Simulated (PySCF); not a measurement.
Positional isomers: benzothiophene chloro+silyl. Isolated molecules, 0 K electronic values unless said otherwise. Strings in code marks are SMILES.

The four lowest singlet excitations (Tamm–Dancoff). All values below come from PBE0-D3(BJ)/def2-TZVP // PBE0-D3(BJ)/def2-SVP (PySCF 2.14.0). Excitations are Tamm–Dancoff values on a coarser integration grid. The basis has no diffuse functions, so Rydberg states are missing or too high.

| state | energy (eV) | wavelength (nm) | oscillator strength |
|---|---|---|---|
| S1 | 4.50 | 276 | 0.037 |
| S2 | 4.72 | 263 | 0.024 |
| S3 | 5.22 | 237 | 0.000 |
| S4 | 5.65 | 220 | 0.291 |

Task: Identify which member gives these states.
(A) `[SiH3]c1cc2ccc(Cl)cc2s1`
(B) `[SiH3]c1cc2sccc2cc1Cl`
(C) `[SiH3]c1cc(Cl)cc2ccsc12`

Result: C, `[SiH3]c1cc(Cl)cc2ccsc12`
